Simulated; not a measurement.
Ce3+, 55 electrons, occupied as [Xe] 4f1 (the NIST ground configuration).

All-electron calculation, scalar-relativistic Kohn-Sham, PBE, spin-polarised, spherical densities, finite nucleus; open shells are filled with parallel spins first (spin-orbit coupling, left out, can overturn this in heavy ions); Fermi nuclear charge, rms radius 4.8771 fm. Program: a radial shooting solver on a logarithmic mesh with Libxc functionals.

Energy parts (eV):
| part | energy |
|---|---|
| total | -241057.75 |
| kinetic | 255477.94 |
| electron-nucleus | -582605.17 |
| Hartree | 91745.35 |
| exchange-correlation | -5675.87 |

Orbitals (lengths in bohr, moments of r in powers of bohr; <r^-3> diverges for s and p1/2):
orbital	occ.	eigenvalue (eV)	<r^-3>	<r>
1s down	1	-40290.14	-	0.02457
1s up	1	-40290.14	-	0.02457
2s up	1	-6471.090	-	0.1052
2s down	1	-6471.089	-	0.1052
2p down	3	-5798.303	7972	0.09236
2p up	3	-5798.303	7972	0.09236
3s up	1	-1412.067	-	0.2787
3s down	1	-1411.810	-	0.2786
3p up	3	-1198.060	1595	0.2767
3p down	3	-1197.804	1596	0.2767
3d up	5	-893.9775	218.6	0.2536
3d down	5	-893.7785	218.7	0.2536
4s up	1	-304.7932	-	0.6373
4s down	1	-304.0359	-	0.6372
4p up	3	-234.9292	343.7	0.6748
4p down	3	-234.1618	343.8	0.6746
4d up	5	-134.3481	38.71	0.7440
4d down	5	-133.5698	38.72	0.7440
5s up	1	-63.8963	-	1.501
5s down	1	-63.4050	-	1.505
5p up	3	-46.1022	52.84	1.712
5p down	3	-45.7226	52.18	1.719
4f up	1	-28.9712	4.384	1.056
4f down	0	-28.2731	4.351	1.065

The highest occupied level is 4f up at -28.971 eV. The density falls to 0.001 e/bohr^3 at r = 3.46 bohr. Spin moment in Bohr magnetons: 1. Summed over all electrons, <r^2> = 38.36 bohr^2, which gives a Langevin (diamagnetic) susceptibility term of -30.4 x 10^-6 cm^3/mol. For comparison, the ionisation energy in NIST's Atomic Spectra Database is 36.91 eV (semi-empirical). In exact Kohn-Sham theory the highest level is minus the ionisation energy, but local and semilocal functionals leave it too shallow, through self-interaction and a potential that decays too fast; potentials with the right tail come closer. The electron density at the nucleus is 3.977e+05 e/bohr^3 (large components only). The spin density at the nucleus is 0.085 e/bohr^3 (1s 0.002, 2s -0.049, 3s -1.308, 4s -0.252, 5s 1.692).

Cost: the calculation behind this took 0.23 s of wall time on one thread (processor not recorded).
